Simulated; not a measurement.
Consider the formal exchange of groups at the Si–Si bond: `C[SiH2][SiH](C)F` + `C[S][AlH2]` → `C[SiH2]C[S][AlH2]` + `C[SiH2]F`.

Computed with an electronic-structure code on PBE0-D4/def2-TZVP structures; ΔE is electronic, products minus reactants. CCSD(T)/CBS is the MP2 limit (def2-TZVPP, def2-QZVPP) plus CCSD(T) − MP2 in def2-TZVPP, frozen cores. Functionals use def2-TZVPP. B3LYP here is the variant with VWN-RPA as its local correlation; programs differ in this. One conformer a species, not always the lowest.

| level | ΔE (kJ/mol) | difference from CCSD(T)/CBS |
| --- | --- | --- |
| PBE-D4 | 34.4 | 14.9 |
| PBE0-D4 | 29.9 | 10.4 |
| B3LYP-D4 | 29.2 | 9.7 |
| ωB97X-V | 24.9 | 5.4 |
| ωB97M-V | 15.5 | -4.0 |
| r2SCAN | 26.9 | 7.4 |
| PBE0 | 33.0 | 13.5 |
| B3LYP | 35.2 | 15.7 |
| MP2/def2-TZVPP | 8.6 | -10.9 |
| SCS-MP2/def2-TZVPP | 13.3 | -6.2 |
| CCSD/def2-TZVPP | 21.4 | 1.9 |
| CCSD(T)/def2-TZVPP | 19.6 | 0.1 |
| HF/def2-QZVPP | 29.9 | 10.4 |
| SCS-MP2/def2-QZVPP | 13.3 | -6.2 |
| MP2/CBS(def2) | 8.6 | -10.9 |
| CCSD/CBS(def2) | 21.3 | 1.8 |
| CCSD(T)/CBS | 19.5 | 0 |

Largest T1 diagnostic among the species: 0.011.

In def2-TZVPP, CCSD(T) changes the Hartree–Fock value by −11.2 kJ/mol (the triples alone add −1.8 kJ/mol) and MP2 changes it by −22.2 kJ/mol. The D4 term adds −6.1 kJ/mol with B3LYP and −3.1 kJ/mol with PBE0; it sums over pairs of atoms, weighted by their polarisabilities, and B3LYP, whose exchange is more repulsive, gets the larger term. From PBE to PBE0 (25 % exact exchange), in def2-TZVPP and without D4, ΔE moves by −5.1 kJ/mol.

CCSD(T)/CBS has its own doubt, a few kJ/mol and more with outer-core shells, so smaller differences from it don't rank the levels.

Wall-clock times of runs on species here (8 to 14 atoms): PBE-D4/def2-TZVPP single point (4 runs), 1.6 to 4.1 s each on 2 to 4 threads; CCSD(T)/def2-TZVPP single point (4 runs), 1.9 s to 18 min each on 2 to 4 threads, plus one NVIDIA H100 GPU for 2 of the runs. They ran on various AMD EPYC and Arm Neoverse processors. The hosts and some GPUs were shared with other jobs. The program was a development build.
